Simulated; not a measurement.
No LXXXVI, 17 electrons, occupied as [Ne] 3s2 3p5. All-electron calculation, Dirac Kohn-Sham, PBE, spin-unpolarised, spherical densities, point nucleus; open shells are shared between the two j in proportion to 2j + 1. Program: a radial shooting solver on a logarithmic mesh with Libxc functionals.

Normalised radial functions P(r) = r R(r) (large component), r in bohr:

r,1s1/2
0.0004929,2.4318
0.0006788,2.9543
0.0009349,3.5636
0.001287,4.2568
0.001787,5.0364
0.002461,5.8235
0.003389,6.5629
0.004668,7.1392
0.006428,7.3974
0.008852,7.1687
0.01219,6.3361
0.01692,4.8940
0.0233,3.1867
0.03209,1.6307
0.0442,0.5992
0.06086,0.1397
0.08382,0.0174
0.1154,0.0009
0.1602,0.0000
0.2207,0.0000
0.3039,0.0000
0.4185,0.0000

1s1/2: eigenvalue -158288 eV, 0 radial nodes, <r> = 0.0116 bohr, 90 % of the charge inside 0.0217 bohr.

The run behind this took 0.06 s on one thread (processor not recorded).
